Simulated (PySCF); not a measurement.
CH₅NSZn, SMILES C[S][Zn][NH2].

The structure is a stationary point at ωB97X-D3(BJ)/def2-SVP. The structure was generated by enumeration; whether it is a known compound was not checked. One conformer was computed; it need not be the lowest.

Two levels are set side by side: TDA-PBE/def2-SVPD (PySCF) and TDA-M06-2X/def2-SVPD (PySCF). Vertical, same geometry. The lowest singlet is HOMO→LUMO 99 % with PBE and HOMO→LUMO 84 % with the other functional; states are paired by order. Differences are taken from unrounded values.

| quantity | TDA-PBE |
|---|---|
| lowest singlet excitation (eV) | 4.20 |
| lowest triplet excitation (TDA) (eV) | 3.91 |
| first bright state (f over 0.05) (eV) | 6.03 |
| its oscillator strength | 0.25 |

Problem. These are the TDA-PBE values. What does TDA-M06-2X give? (An estimate is asked for; the answer gives what the named calculation found.)

Solution. 
```
quantity                               TDA-M06-2X  TDA-PBE minus TDA-M06-2X
-------------------------------------  ----------  ------------------------
lowest singlet excitation (eV)               4.84                     -0.64
lowest triplet excitation (TDA) (eV)         4.64                     -0.73
first bright state (f over 0.05) (eV)        5.19                      0.85
its oscillator strength                      0.06                      0.19
```

A lower first singlet is the usual sign of a functional without exact exchange. Differences between two approximate levels are no errors against the true value.

Rough cost on one machine, each run with all the roots and properties that it gave: TDA-M06-2X against TDA-PBE about 6 times.
